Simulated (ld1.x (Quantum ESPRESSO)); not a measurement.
## How hard is this protactinium ultrasoft potential?

Pa (Z = 91), ultrasoft, made with ld1.x (Quantum ESPRESSO) 7.5 (PBE, scalar-relativistic). Core [Xe] 4f14 5d10, reference 5f2 6s2 6p6 6d1 7s2 7p0. Waves: 6s (bound): rcut 1.90, rcutus 2.00 bohr; 7s (bound): rcut 1.90, rcutus 2.00 bohr; 6p (bound): rcut 2.40, rcutus 2.75 bohr; 7p (bound, empty): rcut 2.40, rcutus 2.75 bohr; 6d (bound): rcut 2.80, rcutus 3.60 bohr; 6d channel at 0.25 Ry: rcut 2.80, rcutus 3.60 bohr; 5f (bound): rcut 1.55, rcutus 1.80 bohr; 5f channel at 0.75 Ry: rcut 1.55, rcutus 1.80 bohr. Local part: all-electron potential smoothed inside 2.20 bohr (lloc = -1). Core correction: Bessel-smoothed model core inside 1.35 bohr. Augmentation charge: PSQ, radius 1.40 bohr.

The pseudo-atom Hamiltonian at the reference potential is diagonalised in spherical Bessel functions j_l(qr) that vanish at 20 bohr, with q² up to the cutoff. All-electron valence levels (Ry): 6s -3.3570, 7s -0.3059, 6p -1.6463, 7p -0.0856, 6d -0.1739, 5f -0.1726.

Task: How do the lowest levels (Ry) of each channel move with the cutoff, and are there ghosts?

Result:

```tsv
cutoff (Ry)	s #1	s #2	s #3	p #1	p #2	p #3	d #1	d #2	f #1	f #2	Σ f·Δε (mRy)
8	-3.3388	-0.3052	-0.0012	-1.6399	-0.0776	0.0529	-0.1738	0.0474	0.0920	0.1958	605.1
15	-3.3566	-0.3058	-0.0013	-1.6461	-0.0852	0.0498	-0.3646	-0.1738	0.0916	0.1908	530.7
25	-3.3569	-0.3058	-0.0013	-1.6462	-0.0855	0.0497	-1.0091	-0.1739	-0.0258	0.0939	294.2
40	-3.3570	-0.3059	-0.0013	-1.6463	-0.0855	0.0497	-1.0211	-0.1739	-0.1705	0.0930	4.6
55	-3.3570	-0.3059	-0.0013	-1.6463	-0.0855	0.0497	-1.0214	-0.1739	-0.1720	0.0930	1.5
80	-3.3570	-0.3059	-0.0013	-1.6463	-0.0855	0.0497	-1.0216	-0.1739	-0.1726	0.0930	0.2
400	-3.3570	-0.3059	-0.0013	-1.6463	-0.0855	0.0497	-1.0217	-0.1739	-0.1727	0.0930	0.0
```

Result: ghost state, extra bound levels that the all-electron valence spectrum of the same l lacks: d at -13.9 eV (a true bound ghost makes a file unfit for plane-wave use); 10 mRy is reached at 40 Ry and 1 mRy at 60 Ry.

Test run stopped at test 4 of 7 (negative rho).

Time and hardware: the calculation behind this needed 2.4 s (wall time) on one thread (processor not recorded).
